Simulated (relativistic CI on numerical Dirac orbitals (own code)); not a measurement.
**Forbidden transitions in Ds¹⁰⁵⁺**

Computed by Dirac-Coulomb-Breit CI, orbitals from a KLI potential per configuration, model QED, unscaled Slater integrals (own radial code, finite nucleus).

CI space (outside the closed core 1s2): 2s²2p, 2s2p², 2p³, 2s²3s, 2s²3p, 2s²3d, 2p²3s, 2p²3p, 2s2p3s, 2p²3d, 2s2p3p, 2s²4s, 2s²4p, 2s2p3d, 2s²4d, 2s²4f. Levels of other configurations are missing.

```csv
λ vac (Å),Lower,Upper,Type,A (s⁻¹),log gf
0.3033,2s²2p ²P°1/2 [1],2s²4f ²F°5/2 [65],E2,5.68e+13,-2.33
0.3057,2s²2p ²P°1/2 [1],2s²4p ²P°3/2 [54],E2,1.23e+13,-3.16
0.3663,2s²2p ²P°3/2 [3],2s2p3d ²F°7/2 [100],E2,1.38e+14,-1.65
0.3668,2s2p² ⁴P3/2 [4],2p²3d ⁴D7/2 [103],E2,1.77e+14,-1.55
0.3670,2s2p² ²D5/2 [5],2p²3d ²G9/2 [104],E2,1.95e+14,-1.41
0.3673,2s²2p ²P°3/2 [3],2s2p3d ²P°1/2 [99],E2,2.34e+14,-2.02
0.3676,2s²2p ²P°3/2 [3],2s2p3d ²D°3/2 [98],E2,2.28e+14,-1.73
0.3680,2s²2p ²P°1/2 [1],2s2p3d ²P°3/2 [42],E2,2.33e+14,-1.72
0.3681,2s2p² ⁴P1/2 [2],2p²3d ²D5/2 [43],E2,1.88e+14,-1.64
0.3681,2s²2p ²P°1/2 [1],2s2p3d ²F°5/2 [41],E2,1.96e+14,-1.62
0.3725,2s2p² ²D5/2 [5],2s2p3d ⁴F°9/2 [95],M2,1.74e+12,-3.44
0.3735,2s2p² ⁴P3/2 [4],2p²3d ⁴D1/2 [90],E2,1.69e+14,-2.15
0.3737,2s2p² ⁴P3/2 [4],2p²3d ⁴F3/2 [88],E2,1.36e+14,-1.94
0.3737,2s2p² ⁴P3/2 [4],2p²3d ⁴F5/2 [87],E2,6.84e+13,-2.07
0.3740,2s2p² ²D5/2 [5],2p²3d ²G7/2 [89],E2,7.33e+13,-1.91
0.3741,2s2p² ²D5/2 [5],2p²3d ⁴F5/2 [87],E2,6.06e+13,-2.12
0.3753,2s2p² ⁴P1/2 [2],2p²3d ²D3/2 [38],E2,1.87e+14,-1.80
0.3755,2s²2p ²P°1/2 [1],2s2p3d ²F°5/2 [33],E2,1.44e+14,-1.74
0.3757,2s2p² ²D3/2 [6],2p²3d ²G7/2 [89],E2,1.02e+14,-1.76
0.3759,2s2p² ²P1/2 [7],2p²3d ⁴F5/2 [87],E2,4.82e+13,-2.21
0.3803,2s2p² ⁴P3/2 [4],2s2p3p ⁴D7/2 [67],E2,1.43e+13,-2.60
0.3804,2s²2p ²P°1/2 [1],2s²3p ²P°3/2 [26],E2,2.25e+13,-2.71
0.3808,2s2p² ²D5/2 [5],2s2p3p ⁴D7/2 [67],E2,8.43e+12,-2.83
0.3824,2s2p² ⁴P1/2 [2],2s2p3p ²D5/2 [29],E2,1.84e+13,-2.62
0.4045,2s²2p ²P°3/2 [3],2s²4f ²F°7/2 [66],E2,7.67e+13,-1.82
0.4105,2s²2p ²P°3/2 [3],2s²4p ²P°3/2 [54],E2,7.00e+12,-3.15
0.5405,2s2p² ⁴P5/2 [9],2s2p3d ⁴F°9/2 [95],M2,2.20e+12,-3.02
0.5574,2s²2p ²P°3/2 [3],2s²3p ²P°3/2 [26],E2,1.73e+13,-2.49
0.5576,2s2p² ²P3/2 [11],2s2p3p ²S1/2 [77],E2,2.19e+13,-2.69
0.5579,2s2p² ⁴P3/2 [4],2s2p3p ⁴P3/2 [28],E2,1.26e+13,-2.63
0.5580,2s2p² ²D5/2 [5],2s2p3p ²D5/2 [29],E2,9.74e+12,-2.56
0.5581,2s2p² ⁴P5/2 [9],2s2p3p ⁴D7/2 [67],E2,1.23e+13,-2.34
0.5618,2s2p² ²D3/2 [6],2s2p3p ²D5/2 [29],E2,4.50e+12,-2.89
0.6464,2s²2p ²P°3/2 [3],2s²3p ²P°1/2 [16],M1,4.40e+12,-3.26
0.6464,2s²2p ²P°3/2 [3],2s²3p ²P°1/2 [16],E2,2.70e+13,-2.47
1.1558,2s²2p ²P°1/2 [1],2s2p² ²D5/2 [5],M2,4.64e+10,-4.25
1.1978,2s2p3d ²F°7/2 [40],2s2p3d ⁴F°9/2 [95],M1,4.27e+12,-2.04
1.1980,2s²2p ²P°1/2 [1],2s²2p ²P°3/2 [3],E2,2.37e+11,-3.69
1.1980,2s²2p ²P°1/2 [1],2s²2p ²P°3/2 [3],M1,4.16e+12,-2.45
1.1987,2s2p3p ²D5/2 [29],2s2p3p ⁴D7/2 [67],M1,4.27e+12,-2.13
1.2153,2s2p² ⁴P1/2 [2],2s2p² ²D5/2 [5],E2,1.82e+11,-3.62
1.2195,2s2p² ⁴P1/2 [2],2s2p² ⁴P3/2 [4],M1,4.81e+12,-2.37
```

Terms are leading LS components. Brackets give the number of a level in order of energy, since labels repeat. The list gives strong lines, with weight on those to low levels, among the lowest 110 of 132 levels, so that lines to higher ones, which can be the strongest, are missing. Levels whose partners in the same complex of configurations lie outside the list can be far off, and so can their lines. Rates are taken at the computed energies, electric ones in the length gauge.

At this charge energies of transitions that change n are usually good to better than 1 %, and those within a shell (Δn = 0) to a few per cent.

LS names give the leading component of a level, which can be under half, so a name can repeat, a term be missing and a line seem to break the LS rules.

Timing: the run behind this needed 0.42 s of wall time on one thread (processor not recorded).
